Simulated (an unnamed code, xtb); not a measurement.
## H4NSiSn: which of two structures lies lower

We compare X, a doublet given by its coordinates, with Y, a doublet given by its coordinates. Both are isolated molecules in the gas phase, relaxed with B3LYP-D3(BJ)/def2-SVP.

X (Å):

```xyz
7

N    -1.1709    1.3545   -0.2093
Si   -0.5354   -0.3062   -0.7548
Sn    1.2523    1.6807   -0.3669
H    -1.7852    1.9181   -0.7960
H    -1.4230    1.4728    0.7712
H     1.2382    1.4850    1.4136
H    -0.9647   -0.1445   -2.2072
```

Close contacts (Å): N1–Si2 1.86, N1–Sn3 2.45, Si2–Sn3 2.70, N1–H4 1.02, N1–H5 1.02, Si2–H7 1.52, Sn3–H6 1.79.

Y (Å):

```xyz
7

N    -0.5680   -0.6566   -0.9232
Si    0.5520   -0.1408    0.2651
Sn    0.7680    2.2663    1.1820
H    -0.6506   -1.6032   -1.2818
H    -1.2302   -0.0100   -1.3422
H    -0.5823    2.5497    0.0198
H     1.3082   -1.3991    0.5884
```

Close contacts (Å): N1–Si2 1.71, Si2–Sn3 2.58, N1–H4 1.02, N1–H5 1.02, Si2–H7 1.50, Sn3–H6 1.80.

Energies in hartree; the thermal terms are from B3LYP-D3(BJ)/def2-SVP harmonic frequencies (ideal gas, rigid rotor, one conformer each, 298.15 K, 1 atm) and include the zero-point energy:

|  | X | Y |
| --- | --- | --- |
| E, CCSD(T)/def2-SVP | −559.303715 | −559.314779 |
| zero-point energy | 0.040193 | 0.039655 |
| H(298 K) − E | 0.046505 | 0.046520 |
| G(298 K) − E | 0.009896 | 0.008555 |

Question: Work out ΔE, ΔE₀, ΔH and ΔG for X → Y in kcal/mol (1 Eh = 627.51 kcal/mol) and the equilibrium ratio [Y]/[X].

Answer: 1. ΔE = −559.314779 − (−559.303715) = −0.011064 Eh = −6.94 kcal/mol.
2. ΔE₀ = ΔE + ΔZPE = −0.011064 + (−0.000538) Eh = −7.28 kcal/mol.
3. ΔH = ΔE + (+0.000015) Eh = −6.93 kcal/mol.
4. ΔG = ΔE + (−0.001341) Eh = −7.78 kcal/mol, so ΔS = (ΔH − ΔG)/T = +11.9 J/(mol K).
5. kT = 0.9442 mEh, so K = [Y]/[X] = exp(−ΔG/kT) = exp(+13.14) ≈ 5.1 × 10^5.

Structure Y is favoured at this temperature. An error of 1 kcal/mol in ΔG would change K by a factor of 5.4. HF/STO-3G gave ΔE the other sign. Mirror images and further conformers aren't counted.

Other levels gave ΔE = −12.4 (GFN2-xTB); +8.5 (HF/STO-3G, GFN2-xTB geometries); −9.0 (r2SCAN-D4/def2-SVP, GFN2-xTB geometries); −8.0 (B3LYP-D3(BJ)/def2-SVP); −8.6 (HF/def2-SVP); −9.4 (MP2/def2-SVP) kcal/mol. Open shells are spin-unrestricted, with notable spin contamination. The correlated steps freeze 10 core orbitals; the filled d shell of Sn is correlated, in a basis made for valence electrons. Atoms past krypton carry core potentials in the def2 sets, without spin–orbit terms. Programs: unnamed code, xtb 6.7.1.

Wall-clock times with 7 atoms in the input: unnamed code (12 runs), 1.3 s to 2.4 min each. They ran on one thread of AMD EPYC 7R43 (Zen 3). The hosts were shared with other jobs. The unnamed code was a development build.
